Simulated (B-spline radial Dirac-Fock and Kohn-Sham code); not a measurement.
Core and valence levels of Bh²⁹⁺

System: the Bh²⁹⁺ ion, configuration [Xe] 4f14 5d10 (predicted ground configuration); nuclear rms radius 5.9733 fm (A = 270).

Method: Dirac-Fock energy differences between relaxed states, corrected for Breit and QED terms. Computed with a B-spline atomic structure program. Correlation and solid-state effects are left out. Energies are counted from the vacuum level.

All terms are in eV, carry their sign (relaxation lowers the binding energy) and add up to the binding energy; ⟨r⟩ is the mean radius of the orbital in the initial state.

```
  subshell  −ε (Koopmans)  relaxation    Gaunt  retardation  self-energy  vacuum polarisation  binding energy  ⟨r⟩ (bohr)
    K (1s)       171050.2     -108.47  -917.43        89.15      -655.09               210.12        169668.5       0.011
   L1 (2s)        34864.8      -58.76  -123.24        10.36      -120.56                38.57         34611.2       0.044
L2 (2p1/2)        33833.3      -66.17  -203.95        16.10       -22.04                 8.06         33565.3       0.035
L3 (2p3/2)        25437.6      -55.84  -116.22        30.35       -11.02                -1.02         25283.8       0.047
   M1 (3s)         9913.1      -28.76   -26.65         2.45       -28.13                 9.28          9841.3       0.116
M2 (3p1/2)         9432.2      -30.84   -42.74         2.61        -5.94                 2.17          9357.5       0.107
M3 (3p3/2)         7406.2      -25.49   -23.87         6.54        -3.19                -0.33          7359.9       0.130
M4 (3d3/2)         6671.4      -29.68   -18.55         1.94         1.47                -0.37          6626.2       0.111
M5 (3d5/2)         6308.1      -28.08   -13.28         2.11         0.62                -0.33          6269.1       0.117
   N1 (4s)         3371.7       -9.64    -7.09         0.69        -7.98                 2.66          3350.3       0.248
N2 (4p1/2)         3142.4      -10.01   -11.25         0.67        -1.56                 0.61          3120.9       0.244
N3 (4p3/2)         2565.0       -7.63    -5.77         1.75        -0.82                -0.11          2552.4       0.283
N4 (4d3/2)         2209.3       -8.20    -3.83         0.36         0.45                -0.12          2198.0       0.275
N5 (4d5/2)         2110.8       -7.58    -2.48         0.42         0.23                -0.11          2101.3       0.286
N6 (4f5/2)         1643.6       -8.91    -0.75        -0.06         0.46                -0.09          1634.3       0.266
N7 (4f7/2)         1615.4       -8.57    -0.11        -0.04         0.36                -0.09          1606.9       0.271
   O1 (5s)         1402.2       -1.77    -2.16         0.21        -2.41                 0.81          1396.9       0.487
O2 (5p1/2)         1298.0       -1.75    -3.27         0.19        -0.44                 0.18          1292.9       0.494
O3 (5p3/2)         1124.9       -1.23    -1.67         0.54        -0.23                -0.04          1122.3       0.559
O4 (5d3/2)          963.2       -1.17    -0.98         0.11         0.14                -0.04           961.3       0.580
O5 (5d5/2)          935.2       -1.03    -0.63         0.13         0.07                -0.03           933.7       0.599
```

For the deepest level, K (1s), the Breit terms make up -0.488 % of the binding energy, QED -0.262 % and orbital relaxation -0.064 %.

Going to the tabulated ground configuration of the next ion removes an electron from O5 (5d5/2), computed at 933.7 eV. NIST lists 934 ± 4 eV as the ionisation energy of this species (theoretical), +0.29 eV from the computed value, within the stated uncertainty.
